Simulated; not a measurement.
```yaml
crystal:
  periodic: [false, false, false]
  atoms:
    - {symbol: Cd, position_ang: [0.267922, -0.750105, 0.571088]}
    - {symbol: C, position_ang: [0.181763, -0.442710, 2.672705]}
    - {symbol: H, position_ang: [-0.863105, -0.251525, 2.986092]}
    - {symbol: H, position_ang: [0.809613, 0.424873, 2.955152]}
    - {symbol: H, position_ang: [0.555915, -1.342984, 3.198476]}
    - {symbol: Se, position_ang: [0.380053, -1.141746, -1.884946]}
    - {symbol: C, position_ang: [-0.247412, 0.634559, -2.514230]}
    - {symbol: H, position_ang: [-1.276347, 0.846228, -2.170407]}
    - {symbol: H, position_ang: [-0.244688, 0.581194, -3.619058]}
    - {symbol: H, position_ang: [0.436285, 1.442216, -2.194873]}
basis:
  gaussian: {orbitals: def2-mTZVPP}
hamiltonian: {xc: {name: HF}}
correlation: {method: mp2, frozen_orbitals: {Cd: 9}}
scf: {omitted_lower_state_checks: [starts]}
```

```sh
$ dft run in.yaml --threads 4 --pin off --events-out ev --progress --plain --max-ram 3916MiB
```

Output, abridged:

```
Functional definition: HF
Error: "frozen_orbitals" has no count for C
```

Question: Something in this input is off. What?

Answer: Frozen orbitals are typed for one element alone, and the program wants a count for each (the count typed has to fit that element's core, too). The program refused the input.

The calculation behind this (10 atoms in its input) lasted 0.16 s of wall time on 4 threads of Intel Xeon at 2.5 GHz. The host was shared with other jobs. The program was a development build.
